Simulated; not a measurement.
Method: frozen-core CCSD(T)/cc-pVTZ // PBE0-D4/def2-TZVP run with an electronic-structure code. The geometry is that of the parent before the electron was removed.

Input:
```yaml
crystal:
  periodic: [false, false, false]
  atoms:
    - { symbol: C, position_ang: [-0.300197, 1.322372, -0.053798] }
    - { symbol: Si, position_ang: [-1.138615, -0.236378, -0.070003] }
    - { symbol: C, position_ang: [0.281556, -1.28826, 0.025865] }
    - { symbol: Si, position_ang: [1.119828, 0.270514, 0.043668] }
    - { symbol: H, position_ang: [-0.534349, 2.370305, -0.084286] }
    - { symbol: H, position_ang: [-2.590061, -0.561951, -0.138535] }
    - { symbol: H, position_ang: [0.515059, -2.336338, 0.056624] }
    - { symbol: H, position_ang: [2.571096, 0.596146, 0.115842] }
basis:
  gaussian: { orbitals: cc-pVTZ }
correlation:
  method: ccsd_t
total_charge: 1
magnetization:
  spin_polarized: true
  initial_magnetization: 1
```

Output:

```
WARN dft: RAYON_NUM_THREADS=2 ignored (pool sized by the plan → 2); use --threads N
Functional definition: HF
1060 factors; integrals over basis functions are off by at most 1.4e-3 eV
mean field evaluation 1: about -17835.6512 eV, gradient 3.0e1 eV
mean field evaluation 2: about -17835.6690 eV, gradient 3.0e1 eV
mean field evaluation 4: about -17840.7772 eV, gradient 2.6e0 eV
mean field evaluation 8: about -17840.8865 eV, gradient 1.3e-1 eV
mean field evaluation 16: about -17840.8501 eV, gradient 7.7e-1 eV
mean field evaluation 32: about -17837.3233 eV, gradient 2.8e-3 eV
mean field evaluation 64: about -17836.1085 eV, gradient 7.5e-2 eV
mean field -17840.88683894 eV, -655.6404983434 hartree, gradient 1.1e-6 eV, S^2 0.862008; 0 other end points of the search recorded, 0 dependent functions left out
12 core orbitals not correlated
reference -17840.88683894 eV, -655.6404983434 hartree; 10, 9 occupied and 162, 163 virtual orbitals, 1060 factors
second order -13.31182846 eV of doubles, -0.00000000 eV of singles
cycle   1  -13.93258966 eV  change   -6.2e-1 eV  update   9.9e-2
cycle   2  -14.37377801 eV  change   -4.4e-1 eV  update   3.5e-2
cycle   3  -14.47995496 eV  change   -1.1e-1 eV  update   2.1e-2
cycle   4  -14.47470207 eV  change    5.3e-3 eV  update   7.9e-3
cycle   5  -14.47555563 eV  change   -8.5e-4 eV  update   2.4e-3
cycle   6  -14.47579956 eV  change   -2.4e-4 eV  update   7.0e-4
cycle   7  -14.47583473 eV  change   -3.5e-5 eV  update   2.0e-4
cycle   8  -14.47591344 eV  change   -7.9e-5 eV  update   7.0e-5
cycle   9  -14.47590904 eV  change    4.4e-6 eV  update   2.0e-5
perturbative correction -0.73083300 eV, -0.0268576175 hartree
Total energy: -17856.09358098 eV, -656.1993358060 hartree
```

Cost: around 2.8 core-minutes (rough).
